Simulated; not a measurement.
# Relaxing a trial structure of CH4BGaO

The starting geometry of this gas-phase singlet was optimised with GFN2-xTB.

```tsv
atom	x (Å)	y (Å)	z (Å)
C	-0.0043	1.1564	-0.4684
B	-0.0532	-0.2974	-0.7428
Ga	-0.2857	0.4202	1.7418
O	-0.9628	-0.9786	0.1610
H	-1.1383	-1.8900	-0.0726
H	0.6941	-0.9675	-1.3644
H	0.6911	1.8083	-0.9907
H	-0.9571	1.6767	-0.3169
```

Predict what it relaxes into with B3LYP-D3(BJ)/def2-SVP.

A new bond forms, giving a structure given below by its coordinates. Distances that change by over a tenth: Ga3–O4 (2.22 → 3.55 Å). Contacts that close: C1–Ga3 (2.35 → 2.08 Å).

The energy falls by 0.27 eV over 14 steps:

```tsv
step	E − E(last) (eV)
1	0.269
2	0.174
4	0.087
5	0.052
7	0.020
8	0.009
10	0.000
11	0.000
13	0.000
14	0.000
```

Final geometry (Å):

| atom | x (Å) | y (Å) | z (Å) |
| --- | --- | --- | --- |
| C | -0.1033 | 1.0699 | -0.2487 |
| B | -0.1539 | -0.4155 | -0.6195 |
| Ga | 0.3394 | 1.2568 | 1.7798 |
| O | -1.2592 | -1.1529 | -0.2743 |
| H | -1.1778 | -2.0826 | -0.5150 |
| H | 0.7924 | -0.9910 | -1.1271 |
| H | 0.6387 | 1.6752 | -0.7956 |
| H | -1.0926 | 1.5682 | -0.2526 |

Frequencies at the end are all real (lowest 48 cm⁻¹). Run with an electronic-structure code, 28 s on 2 threads of Arm Neoverse V1, with other jobs on the host.
